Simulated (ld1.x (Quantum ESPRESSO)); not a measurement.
**Pseudopotential generation for Np: TM, PBE, scalar-relativistic.**

neptunium, norm-conserving Troullier–Martins (Kleinman–Bylander form), made with ld1.x (Quantum ESPRESSO) 7.5 (PBE, scalar-relativistic). Core [Xe] 4f14 5d10, reference 5f4 6s2 6p6 6d0 7s0 7p0 (charge +3). Waves: 6p (bound): rc 1.60 bohr; 6d (bound, empty): rc 3.90 bohr; 5f (bound): rc 1.20 bohr; 6s (bound): rc 1.50 bohr. Local part: the s channel. Core correction: none.

* Cutoffs needed: 140 Ry and 160 Ry (the cutoffs (Ry, on a coarse ladder) from which the occupation-weighted sum of valence levels, in a spherical-Bessel basis at the reference potential, stays within 10 and 1 mRy of its value at 400 Ry)
* Ghost test: no extra level below or beside the all-electron valence levels (p, d, f, s tested) (spherical-Bessel basis up to 400 Ry, 20 bohr box)
* Largest excitation error: +167 meV (all-electron minus pseudo) for 5f3 6s2 6p6 6d2 7s2 7p0, out of 7 test configurations

The run behind this needed 2.6 s of wall time on one thread (processor not recorded).
